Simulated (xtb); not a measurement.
F₂Zn, charge +1, doublet, at a GFN2-xTB geometry (such geometries of metal compounds can be far from the true shape) (a state made from the parent by changing its charge; the spin is typed, not shown lowest). Base run: GFN2-xTB (xtb).

Here is a job for xtb.
```
$ xtb mol.xyz --gfn 2 --chrg 1 --uhf 1 --json

# file mol.xyz
3

Zn     0.12354814     0.24440345     0.24927362
F     -0.42372069     0.69631363    -1.38959384
F      0.01189356    -1.51099178     0.55868176
```

Variants of this job, named by their change:

```
change                        ΔE vs base (kcal/mol)  SCF cycles
----------------------------  ---------------------  ----------
base                                          0.000          14
charge = 0; multiplicity = 1                 -438.6          11
charge = 1; multiplicity = 6                  467.7          25
charge = 3; multiplicity = 2                 1590.0          33
charge = 2; multiplicity = 3                  673.2          19
charge = 1; multiplicity = 4                   92.8          17
charge = 2; multiplicity = 1                  671.3          19
```

All states are at the same geometry, so the differences are vertical. In GFN-xTB differences between charges lack an empirical shift and aren't ionisation energies, and spin states lack spin polarisation.
